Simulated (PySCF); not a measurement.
PySCF job for Al(F)(NCO)(OH) (CHAlFNO2), SMILES O=C=[N][Al]([OH])[F], PBE/def2-TZVP. Coordinates come from a B3LYP-D3(BJ)/def2-SVP optimisation. The structure was generated by enumeration; whether it is a known compound was not checked. Other conformers were not sampled.

```python
import numpy as np
from pyscf import gto, scf, dft, lo
from pyscf.data import radii
from pyscf.prop.polarizability import rks as pol

mol = gto.M(
    atom='''
    Al   -0.02139829    0.92333442    0.00000000
    F    -1.50296299    1.65578516    0.00000000
    N     0.04684640   -0.83809379    0.00000000
    C     0.03472543   -2.04128127    0.00000000
    O     0.03286443   -3.21185159    0.00000000
    O     1.34298203    1.90927231    0.00000000
    H     2.26179560    1.62956438    0.00000000
    ''',
    basis='def2-TZVP',
    charge=0,
    spin=0,
    symmetry=True,
    max_memory=1600,
    verbose=4,
)
mf = dft.RKS(mol, xc='pbe').density_fit(auxbasis='def2-universal-jkfit')
mf.grids.level = 3
mf.conv_tol = 1e-10
mf.max_cycle = 100
mf.kernel()
mf.analyze()

# [left out here: the lines that compute and print the populations, bond orders and multipoles]
```

Program output:

```
PySCF version 2.14.0

[INPUT] verbose = 4
[INPUT] num. atoms = 7
[INPUT] num. electrons = 52
[INPUT] charge = 0
[INPUT] spin (= nelec alpha-beta = 2S) = 0
[INPUT] symmetry True subgroup None
[INPUT] Mole.unit = angstrom
[INPUT] Symbol           X                Y                Z      unit          X                Y                Z       unit  Magmom
[INPUT]  1 Al    -0.021398290000   0.923334420000   0.000000000000 AA   -0.040436907634   1.744849175184   0.000000000000 Bohr   0.0
[INPUT]  2 F     -1.502962990000   1.655785160000   0.000000000000 AA   -2.840188426457   3.128980473519   0.000000000000 Bohr   0.0
[INPUT]  3 N      0.046846400000  -0.838093790000   0.000000000000 AA    0.088526865922  -1.583767729799   0.000000000000 Bohr   0.0
[INPUT]  4 C      0.034725430000  -2.041281270000   0.000000000000 AA    0.065621552258  -3.857462543504   0.000000000000 Bohr   0.0
[INPUT]  5 O      0.032864430000  -3.211851590000   0.000000000000 AA    0.062104771940  -6.069519857849   0.000000000000 Bohr   0.0
[INPUT]  6 O      1.342982030000   1.909272310000   0.000000000000 AA    2.537868226912   3.608001763116   0.000000000000 Bohr   0.0
[INPUT]  7 H      2.261795600000   1.629564380000   0.000000000000 AA    4.274174233746   3.079430380547   0.000000000000 Bohr   0.0

nuclear repulsion = 250.113754617403
point group symmetry = Cs
symmetry origin: [-7.26817768e-10 -3.99749760e-09  0.00000000e+00]
symmetry axis x: [1.00000000e+00 6.48361811e-11 0.00000000e+00]
symmetry axis y: [-6.48361811e-11  1.00000000e+00  0.00000000e+00]
symmetry axis z: [0. 0. 1.]
num. orbitals of irrep A' = 135
num. orbitals of irrep A" = 63
number of shells = 72
number of NR pGTOs = 301
number of NR cGTOs = 198
basis = def2-TZVP
ecp = {}


[settings echo left out]
init E= -586.642416714534
HOMO (A') = -0.351489793728682  LUMO (A') = -0.0945895258567475  gap/eV = 6.99061
cycle= 1 E= -585.719155533797  delta_E= 0.923  |g|= 1.38  |ddm|= 2.77
HOMO (A') = -0.118648444832758  LUMO (A') = -0.0298172233898057  gap/eV = 2.41722
cycle= 2 E= -583.805032554808  delta_E= 1.91  |g|= 3.39  |ddm|=  2.7
HOMO (A') = -0.229173474597523  LUMO (A') = -0.0546879057228509  gap/eV = 4.74799
cycle= 3 E= -585.941201947671  delta_E= -2.14  |g|= 0.694  |ddm|= 2.22
HOMO (A') = -0.275836629550724  LUMO (A') = -0.0722214675074042  gap/eV = 5.54065
cycle= 4 E= -586.024521295359  delta_E= -0.0833  |g|= 0.348  |ddm|= 0.518
HOMO (A") = -0.28541196323714  LUMO (A') = -0.0655216337120546  gap/eV = 5.98352
cycle= 5 E= -586.045466827946  delta_E= -0.0209  |g|= 0.149  |ddm|= 0.233
HOMO (A') = -0.278656770733883  LUMO (A') = -0.0670811077692295  gap/eV = 5.75727
cycle= 6 E= -586.049384307283  delta_E= -0.00392  |g|= 0.0403  |ddm|= 0.0889
HOMO (A') = -0.276059583734385  LUMO (A') = -0.0662199036649639  gap/eV = 5.71003
cycle= 7 E= -586.049642747579  delta_E= -0.000258  |g|= 0.0157  |ddm|= 0.0258
HOMO (A') = -0.276578645367475  LUMO (A') = -0.0658919582751621  gap/eV = 5.73308
cycle= 8 E= -586.049696446255  delta_E= -5.37e-05  |g|= 0.00285  |ddm|= 0.0108
HOMO (A') = -0.276536697532846  LUMO (A') = -0.0661364261626958  gap/eV = 5.72528
cycle= 9 E= -586.04969852357  delta_E= -2.08e-06  |g|= 0.000513  |ddm|= 0.00287
HOMO (A') = -0.276532659876695  LUMO (A') = -0.0661257910836477  gap/eV = 5.72546
cycle= 10 E= -586.049698534509  delta_E= -1.09e-08  |g|= 0.000424  |ddm|= 0.000451
HOMO (A') = -0.276553263548498  LUMO (A') = -0.0661252378837119  gap/eV = 5.72604
cycle= 11 E= -586.049698557413  delta_E= -2.29e-08  |g|= 0.00018  |ddm|= 0.000252
HOMO (A') = -0.276545698688823  LUMO (A') = -0.0661223692734271  gap/eV = 5.72591
cycle= 12 E= -586.049698562863  delta_E= -5.45e-09  |g|= 1.03e-05  |ddm|= 8.63e-05
HOMO (A') = -0.276544993270856  LUMO (A') = -0.066122219419808  gap/eV = 5.72590
cycle= 13 E= -586.049698562878  delta_E= -1.51e-11  |g|= 3.88e-06  |ddm|= 6.19e-06
HOMO (A') = -0.276545363660431  LUMO (A') = -0.0661223441638003  gap/eV = 5.72590
Extra cycle  E= -586.049698562849  delta_E= 2.89e-11  |g|= 1.23e-05  |ddm|= 7.8e-06
converged SCF energy = -586.049698562849
**** SCF Summaries ****
Total Energy =                        -586.049698562849471
Nuclear Repulsion Energy =             250.113754617403430
One-electron Energy =                -1307.886974085169413
Two-electron Energy =                  471.723520904916541
Two-electron Coulomb Energy =          530.381590750495661
DFT Exchange-Correlation Energy =      -58.658069845579092
HOMO-LUMO gap [eV] =                     5.725902011016799
Wave-function symmetry = A'
occupancy for each irrep:     A'   A"
                              21    5
**** MO energy ****
MO #1 (A' #1), energy= -55.4115996225737 occ= 2
MO #2 (A' #2), energy= -24.2317347646697 occ= 2
MO #3 (A' #3), energy= -18.800853518218 occ= 2
MO #4 (A' #4), energy= -18.7606906786507 occ= 2
MO #5 (A' #5), energy= -14.0036036792112 occ= 2
MO #6 (A' #6), energy= -10.013250467073 occ= 2
MO #7 (A' #7), energy= -3.97107920763244 occ= 2
[...]
pop of  0 Al 3py          0.42887
pop of  0 Al 3pz          0.32507
pop of  0 Al 4px          0.01083
pop of  0 Al 4py          0.00833
pop of  0 Al 4pz          0.00263
pop of  0 Al 5px          0.00029
pop of  0 Al 5py          0.00039
pop of  0 Al 5pz          0.00019
pop of  0 Al 6px          0.00073
pop of  0 Al 6py          0.00081
pop of  0 Al 6pz          0.00010
pop of  0 Al 3dxy         0.01010
pop of  0 Al 3dyz         0.01179
pop of  0 Al 3dz^2        0.00239
pop of  0 Al 3dxz         0.01710
pop of  0 Al 3dx2-y2      0.01063
pop of  0 Al 4dxy         0.00260
pop of  0 Al 4dyz         0.00053
pop of  0 Al 4dz^2        0.00055
pop of  0 Al 4dxz         0.00040
pop of  0 Al 4dx2-y2      0.00311
pop of  0 Al 4f-3         0.00071
pop of  0 Al 4f-2         0.00019
pop of  0 Al 4f-1         0.00047
pop of  0 Al 4f+0         0.00093
pop of  0 Al 4f+1         0.00053
pop of  0 Al 4f+2         0.00028
pop of  0 Al 4f+3         0.00163
pop of  1 F 1s            1.99995
pop of  1 F 2s            1.83504
pop of  1 F 3s            0.00134
pop of  1 F 4s            0.00026
pop of  1 F 5s            0.00003
pop of  1 F 2px           1.85747
pop of  1 F 2py           1.90305
pop of  1 F 2pz           1.89696
pop of  1 F 3px           0.00088
pop of  1 F 3py           0.00125
pop of  1 F 3pz           0.00182
pop of  1 F 4px           0.00071
pop of  1 F 4py           0.00027
pop of  1 F 4pz           0.00008
pop of  1 F 3dxy          0.00237
pop of  1 F 3dyz          0.00035
pop of  1 F 3dz^2         0.00090
pop of  1 F 3dxz          0.00134
pop of  1 F 3dx2-y2       0.00204
pop of  1 F 4dxy          0.00045
pop of  1 F 4dyz          0.00006
pop of  1 F 4dz^2         0.00017
pop of  1 F 4dxz          0.00024
pop of  1 F 4dx2-y2       0.00038
pop of  1 F 4f-3          0.00006
pop of  1 F 4f-2          0.00002
pop of  1 F 4f-1          0.00001
pop of  1 F 4f+0          0.00001
pop of  1 F 4f+1          0.00002
pop of  1 F 4f+2          0.00001
pop of  1 F 4f+3          0.00004
pop of  2 N 1s            1.99989
pop of  2 N 2s            1.30163
pop of  2 N 3s            0.00547
pop of  2 N 4s            0.00163
pop of  2 N 5s            0.00024
pop of  2 N 2px           1.43787
pop of  2 N 2py           1.29619
pop of  2 N 2pz           1.43394
pop of  2 N 3px           0.00500
pop of  2 N 3py           0.00283
pop of  2 N 3pz           0.00597
pop of  2 N 4px           0.00015
pop of  2 N 4py           0.00220
pop of  2 N 4pz           0.00010
pop of  2 N 3dxy          0.00049
pop of  2 N 3dyz          0.00015
pop of  2 N 3dz^2         0.00134
pop of  2 N 3dxz          0.00005
pop of  2 N 3dx2-y2       0.00420
pop of  2 N 4dxy          0.00027
pop of  2 N 4dyz          0.00034
pop of  2 N 4dz^2         0.00013
pop of  2 N 4dxz          0.00003
pop of  2 N 4dx2-y2       0.00046
pop of  2 N 4f-3          0.00114
pop of  2 N 4f-2          0.00000
pop of  2 N 4f-1          0.00062
pop of  2 N 4f+0          0.00029
pop of  2 N 4f+1          0.00004
pop of  2 N 4f+2          0.00051
pop of  2 N 4f+3          0.00072
pop of  3 C 1s            1.99985
pop of  3 C 2s            0.80161
pop of  3 C 3s            0.01341
pop of  3 C 4s            0.00154
pop of  3 C 5s            0.00037
pop of  3 C 2px           0.88247
pop of  3 C 2py           0.91728
pop of  3 C 2pz           0.87242
pop of  3 C 3px           0.00439
pop of  3 C 3py           0.02040
pop of  3 C 3pz           0.00441
pop of  3 C 4px           0.00012
pop of  3 C 4py           0.00138
pop of  3 C 4pz           0.00015
pop of  3 C 3dxy          0.00598
pop of  3 C 3dyz          0.00565
pop of  3 C 3dz^2         0.00050
pop of  3 C 3dxz          0.00000
pop of  3 C 3dx2-y2       0.00154
pop of  3 C 4dxy          0.00029
pop of  3 C 4dyz          0.00029
pop of  3 C 4dz^2         0.00007
pop of  3 C 4dxz          0.00000
pop of  3 C 4dx2-y2       0.00018
pop of  3 C 4f-3          0.00316
pop of  3 C 4f-2          0.00000
pop of  3 C 4f-1          0.00189
pop of  3 C 4f+0          0.00052
pop of  3 C 4f+1          0.00009
pop of  3 C 4f+2          0.00088
pop of  3 C 4f+3          0.00132
pop of  4 O 1s            1.99993
pop of  4 O 2s            1.66216
pop of  4 O 3s            0.01037
pop of  4 O 4s            0.00055
pop of  4 O 5s            0.00007
pop of  4 O 2px           1.57661
pop of  4 O 2py           1.48069
pop of  4 O 2pz           1.56157
pop of  4 O 3px           0.00387
pop of  4 O 3py           0.00274
pop of  4 O 3pz           0.00378
pop of  4 O 4px           0.00016
pop of  4 O 4py           0.00048
pop of  4 O 4pz           0.00015
pop of  4 O 3dxy          0.00354
pop of  4 O 3dyz          0.00352
pop of  4 O 3dz^2         0.00261
pop of  4 O 3dxz          0.00000
pop of  4 O 3dx2-y2       0.00783
pop of  4 O 4dxy          0.00014
pop of  4 O 4dyz          0.00014
pop of  4 O 4dz^2         0.00019
pop of  4 O 4dxz          0.00000
pop of  4 O 4dx2-y2       0.00058
pop of  4 O 4f-3          0.00058
pop of  4 O 4f-2          0.00000
pop of  4 O 4f-1          0.00035
pop of  4 O 4f+0          0.00009
pop of  4 O 4f+1          0.00001
pop of  4 O 4f+2          0.00015
pop of  4 O 4f+3          0.00023
pop of  5 O 1s            1.99993
pop of  5 O 2s            1.62267
pop of  5 O 3s            0.00232
pop of  5 O 4s            0.00070
pop of  5 O 5s            0.00009
pop of  5 O 2px           1.44549
pop of  5 O 2py           1.81652
pop of  5 O 2pz           1.83619
pop of  5 O 3px           0.00325
pop of  5 O 3py           0.00383
pop of  5 O 3pz           0.00502
pop of  5 O 4px           0.00075
pop of  5 O 4py           0.00064
pop of  5 O 4pz           0.00016
pop of  5 O 3dxy          0.00364
pop of  5 O 3dyz          0.00179
pop of  5 O 3dz^2         0.00199
pop of  5 O 3dxz          0.00003
pop of  5 O 3dx2-y2       0.00200
pop of  5 O 4dxy          0.00044
pop of  5 O 4dyz          0.00022
pop of  5 O 4dz^2         0.00024
pop of  5 O 4dxz          0.00005
pop of  5 O 4dx2-y2       0.00016
pop of  5 O 4f-3          0.00033
pop of  5 O 4f-2          0.00001
pop of  5 O 4f-1          0.00007
pop of  5 O 4f+0          0.00013
pop of  5 O 4f+1          0.00029
pop of  5 O 4f+2          0.00007
pop of  5 O 4f+3          0.00026
pop of  6 H 1s            0.62433
pop of  6 H 2s            0.00574
pop of  6 H 3s            0.00632
pop of  6 H 2px           0.00057
pop of  6 H 2py           0.00153
pop of  6 H 2pz           0.00145
 [note: PySCF takes these on meta-Lowdin orbitals]
 ** Mulliken atomic charges  **
charge of    0Al =      1.26593
charge of    1F =     -0.50760
charge of    2N =     -0.50386
charge of    3C =      0.45784
charge of    4O =     -0.32309
charge of    5O =     -0.74928
charge of    6H =      0.36006
Dipole moment(X, Y, Z, Debye):  2.04868,  0.47312,  0.00000
Mulliken charges [ 0.5942 -0.2986 -0.1767  0.2204 -0.1741 -0.4828  0.3175] spin [0. 0. 0. 0. 0. 0. 0.]
lowdin charges [-0.0654  0.0147  0.0933 -0.354   0.206  -0.0825  0.1879] spin [0. 0. 0. 0. 0. 0. 0.]
meta_lowdin charges [ 1.2659 -0.5076 -0.5039  0.4578 -0.3231 -0.7493  0.3601] spin [0. 0. 0. 0. 0. 0. 0.]
IAO charges [ 1.4101 -0.5461 -0.6006  0.4984 -0.3361 -0.8035  0.3777] spin [0. 0. 0. 0. 0. 0. 0.]
bond order Al1-F2: Mayer 1.173, Wiberg (Lowdin) 1.735
bond order Al1-N3: Mayer 1.111, Wiberg (Lowdin) 1.263
bond order Al1-C4: Mayer 0.036, Wiberg (Lowdin) 0.317
bond order N3-C4: Mayer 1.941, Wiberg (Lowdin) 2.466
bond order N3-O5: Mayer 0.221, Wiberg (Lowdin) 0.308
bond order C4-O5: Mayer 2.130, Wiberg (Lowdin) 2.841
bond order Al1-O6: Mayer 1.313, Wiberg (Lowdin) 1.752
bond order Al1-H7: Mayer 0.030, Wiberg (Lowdin) 0.113
bond order O6-H7: Mayer 0.881, Wiberg (Lowdin) 1.014
dipole / D [2.0487 0.4731 0.    ] traceless quadrupole (Buckingham) / D A [[  6.461    3.9837   0.    ]
 [  3.9837 -15.1958   0.    ]
 [  0.       0.       8.7348]]
ESP charges [ 1.3445 -0.428  -0.8603  0.7234 -0.3751 -0.8269  0.4225]
Isotropic polarizability 44.7992149058
Polarizability anisotropy 33.8556493109
```

Self-consistency was reached.
